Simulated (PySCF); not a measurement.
Work out the structure from these simulated measurements.

Elements present: C, H, N and Si. Monoisotopic mass: 102.0070 u.

* NMR, other nuclei: isotropic shieldings of nuclei other than C and H, by class: -89 (1 N), 253 (1 N), 412 (1 Si), 462 (1 Si) ppm [GIAO PBE0/pcSseg-1]
* 1H NMR: chemical shifts (computed TMS as zero) by class: 5.00 (1 H), 3.61 (3 H), 0.65 (2 H) ppm [GIAO PBE0/pcSseg-1]
* Rotational structure: rotational constants A, B, C: 3.811, 2.049, 1.466 GHz [GFN2-xTB]
* Dipole: 3.64 D [PBE0/pcSseg-1]
* 13C NMR: chemical shifts (computed TMS as zero) by class: 127.8 (1 C) ppm [GIAO PBE0/pcSseg-1]

The electronic properties come from PySCF, for the isolated species, density fitting. Levels stand in brackets. Geometry: GFN2-xTB, one conformer, isolated molecule. NMR values are class means; diastereotopic atoms form classes of their own.

Question: Which formula fits the mass and the elements?

Answer: CH6N2Si2 (calculated 102.0070). No other formula that holds each of these elements comes within 0.0003 u with a fitting electron parity and a possible valence count.

Question: Give a SMILES that accounts for the data.

Answer: Numbering: `[N:1]#[C:2][Si@H:3]([NH2:4])[SiH3:5]`. Its formula, CH6N2Si2, gives 2 degrees of unsaturation: 0 rings and 2 π bonds in the structure found. The one carbon: cyano carbon [C2] (127.8 ppm). Hydrogen classes from least to most shielded: 1 H on an SiH silicon, Si3 (5.00 ppm), 3 H on an SiH3 silicon, Si5 (3.61 ppm), 2 H on a silicon-bound nitrogen, N4 (0.65 ppm). The other shieldings belong to: -89 ppm, cyano nitrogen [N1]; 253 ppm, silicon-bound nitrogen [N4]; 412 ppm, SiH silicon [Si3]; 462 ppm, SiH3 silicon [Si5]. The optimised geometry has point group C1 and is an asymmetric top. Structure: `N#C[Si@H](N)[SiH3]`. The assignments are read from this structure; whether some other isomer fits the data as well wasn't checked. The mirror image fits equally.

Conformer computed: `[N:1]#[C:2][Si@H:3]([NH2:4])[SiH3:5]`: H–N4–Si3–C2 -81°, H–N4–Si3–C2 61°.

Time and hardware: the PBE0/pcSseg-1 NMR shielding run behind this (11 atoms in its input) needed 11 s on one thread of Arm Neoverse V1, with a peak memory of 0.61 GiB. The host was shared with other jobs.
